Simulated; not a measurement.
Calculated with an electronic-structure code (gas phase, PBE0-D4/def2-TZVP geometries, no zero-point term in ΔE). CBS: MP2 limit from def2 TZ/QZ plus the TZ coupled-cluster correction, frozen cores. This one scheme is used for every species. Functionals use def2-TZVPP. B3LYP here is the variant with VWN-RPA as its local correlation; programs differ in this. HSE06 is defined as in plane-wave codes. Each species was taken in one conformer, which may not be the lowest.

Consider the substitution at a C–O bond: `COC(=O)OC` + `C#CO` → `C#COC(=O)OC` + CH₃OH.

| level | ΔE (kcal/mol) | difference from CCSD(T)/CBS |
| --- | --- | --- |
| LDA (SPW92) | 11.0 | 1.5 |
| PBE-D4 | 9.6 | 0.1 |
| revPBE-D4 | 9.3 | -0.2 |
| B97M-V | 10.2 | 0.7 |
| B3LYP-D4 | 9.5 | 0.0 |
| r2SCANh-D4 | 10.5 | 1.0 |
| r2SCAN0-D4 | 10.7 | 1.2 |
| HSE06-D4 | 10.2 | 0.7 |
| BHLYP-D4 | 10.3 | 0.8 |
| CAM-B3LYP-D4 | 10.1 | 0.6 |
| ωB97X-V | 10.4 | 0.9 |
| ωB97M-V | 10.3 | 0.8 |
| B2PLYP | 9.6 | 0.1 |
| PBE-QIDH | 10.3 | 0.8 |
| PBE | 9.6 | 0.1 |
| revPBE | 9.1 | -0.4 |
| BLYP | 8.9 | -0.6 |
| r2SCAN | 10.3 | 0.8 |
| PBE0 | 10.2 | 0.7 |
| B3LYP | 9.5 | 0.0 |
| r2SCANh | 10.5 | 1.0 |
| r2SCAN0 | 10.7 | 1.2 |
| HSE06 | 10.2 | 0.7 |
| BHLYP | 10.3 | 0.8 |
| CAM-B3LYP | 10.2 | 0.7 |
| LC-ωPBE | 10.5 | 1.0 |
| HF/def2-SVP | 11.8 | 2.3 |
| MP2/def2-SVP | 10.4 | 0.9 |
| CCSD/def2-SVP | 10.6 | 1.1 |
| CCSD(T)/def2-SVP | 10.5 | 1.0 |
| HF/def2-TZVPP | 10.7 | 1.2 |
| MP2/def2-TZVPP | 9.4 | -0.1 |
| SCS-MP2/def2-TZVPP | 9.1 | -0.4 |
| CCSD/def2-TZVPP | 9.8 | 0.3 |
| CCSD(T)/def2-TZVPP | 9.7 | 0.2 |
| HF/def2-QZVPP | 10.6 | 1.1 |
| MP2/def2-QZVPP | 9.2 | -0.3 |
| SCS-MP2/def2-QZVPP | 9.0 | -0.5 |
| HF/CBS(def2) | 10.6 | 1.1 |
| CCSD/CBS(def2) | 9.6 | 0.1 |
| CCSD(T)/CBS | 9.5 | 0 |

**Question.** What do rigid-rotor, harmonic-oscillator terms from PBE0-D4/def2-TZVP frequencies (298.15 K, 1 bar) make of the CCSD(T)/CBS value? (An estimate is asked.)

**Answer.** The program gave: ΔZPE = -0.2 kcal/mol, ΔH = +9.4 kcal/mol, ΔS = 9 J/(mol·K), ΔG = +8.7 kcal/mol.

Largest T1 diagnostic among the species: 0.014.

Leaving LDA and LC-ωPBE aside and taking each functional with its dispersion term where it has one, the values, not all of them listed here, spread over 1.8 kcal/mol, from BLYP-D4 to r2SCAN0-D4. LDA lies +1.4 kcal/mol from PBE without D4. At CCSD(T), def2-SVP lies +1.0 kcal/mol from the extrapolated value and def2-TZVPP +0.2 kcal/mol. In def2-TZVPP, CCSD(T) changes the Hartree–Fock value by −1.1 kcal/mol (the triples alone add −0.1 kcal/mol) and MP2 changes it by −1.3 kcal/mol.

CCSD(T)/CBS has its own doubt, a few kJ/mol and more with outer-core shells, so smaller differences from it don't rank the levels.

Wall-clock times of runs on species here (5 to 12 atoms): LC-wPBE/def2-TZVPP single point, 0.55 s on 4 threads; PBE-D4/def2-TZVPP single point (4 runs), 0.5 to 1.6 s each on 2 to 4 threads; B3LYP-D4/def2-TZVPP single point (4 runs), 0.65 to 2.9 s each on 2 to 4 threads; wB97X-V/def2-TZVPP single point (4 runs), 1.1 to 4 s each on 2 to 4 threads; PBE0-D4/def2-TZVP relaxation (4 runs), 3.5 to 22 s each on 2 to 4 threads; PBE0-D4/def2-TZVP vibrational analysis (4 runs), 10 s to 1.9 min each on 2 to 4 threads. They ran on various AMD EPYC, Arm Neoverse and Intel Xeon processors (where recorded). Some hosts were shared, and the program was a development build.
